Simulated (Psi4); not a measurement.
AuCl, charge +1, doublet, geometry from GFN2-xTB (such geometries of metal compounds can be far from the true shape) (the multiplicity is a formal guess) (core potentials on Au). Base run: TPSS/def2-TZVPD (Psi4).

Input for Psi4:
```
memory 2 GB

molecule {
1 2
Au   -0.00000000   -0.00000000   -0.39469027
Cl    0.00000000    0.00000000    1.83414892
}

set {
  basis def2-tzvpd
  reference uks
}

energy('tpss')
print_variables()
```

The base run was repeated with changes; each row names its change, and settings that it needs were set with it.

| change | ΔE vs base (mEh) | basis functions | orbitals kept | SCF cycles |
|---|---|---|---|---|
| base | 0.000 | 89 | 89 | 11 |
| s_tolerance = 1e-3 (with s_orthogonalization canonical) | 0.000 | 89 | 89 | 11 |
| s_tolerance = 1e-4 (with s_orthogonalization canonical) | 0.000 | 89 | 89 | 11 |
| puream = off | -2.225 | 101 | 101 | 11 |
| s_tolerance = 1e-2 (with s_orthogonalization canonical) | 18.108 | 89 | 87 | 11 |
| s_orthogonalization = partialcholesky | 0.000 | 89 | 89 | 11 |
| s_tolerance = 1e-6 (with s_orthogonalization canonical) | 0.000 | 89 | 89 | 11 |
| s_tolerance = 1e-5 (with s_orthogonalization canonical) | 0.000 | 89 | 89 | 11 |
| s_orthogonalization = symmetric | 0.000 | 89 | 89 | 11 |

Open shells are given as the SCF converged; they aren't shown to be the lowest states, and a large step between rows can be another state.
